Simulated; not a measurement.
C2H3AgO⁻, that is Ag(CO)Me with one electron more. The state is a doublet with charge -1. Geometry PBE-D4/def2-SVP, that of the neutral singlet; atoms count from 1.

| atom | x (Å) | y (Å) | z (Å) |
| --- | --- | --- | --- |
| Ag1 | 0.2235 | 0.4500 | -0.3554 |
| C2 | 0.9474 | 1.9203 | -1.5347 |
| O3 | 1.3546 | 2.7515 | -2.2069 |
| C4 | -0.5245 | -1.0642 | 0.8518 |
| H5 | 0.2498 | -1.4232 | 1.5610 |
| H6 | -0.8582 | -1.9284 | 0.2411 |
| H7 | -1.3925 | -0.7060 | 1.4432 |

In the def2 sets Ag takes a core potential; there is no spin–orbit coupling. The highest occupied level of the charge -1 doublet lies above zero (up to 1.73 eV). By energy differences its removal costs 0.23 eV (vertical, to the charge 0 singlet, at PBE0-D4/def2-TZVPD); a positive level beside a positive removal energy at the same level points to self-interaction error.

Q: Estimate the Mulliken populations from the PBE0/def2-TZVPD orbitals of the program.

A: 
```
atom  charge (e)  spin (α − β)  d electrons
 Ag1       -0.71          0.30         9.65
  C2        0.25          0.54            –
  O3       -0.34          0.21            –
  C4       -0.62         -0.04            –
  H5        0.13          0.00            –
  H6        0.15          0.00            –
  H7        0.14          0.00            –
```
Mulliken values and Mayer orders depend strongly on the basis. With diffuse functions, as here, like atoms can get unlike values, and bond orders can come out too low or too high.

Q: Where does the spin sit?

A: Summed by element: Ag 0.30, C 0.50, O 0.21, H -0.01, of 1 unpaired in all. Largest on single atoms: C2 0.54, Ag1 0.30, O3 0.21.

Q: And the Mayer bond orders between bonded heavy atoms (over 0.3)?

A: Ag1–C2 0.69 (2.02 Å); Ag1–C4 0.61 (2.08 Å); C2–O3 2.09 (1.14 Å).
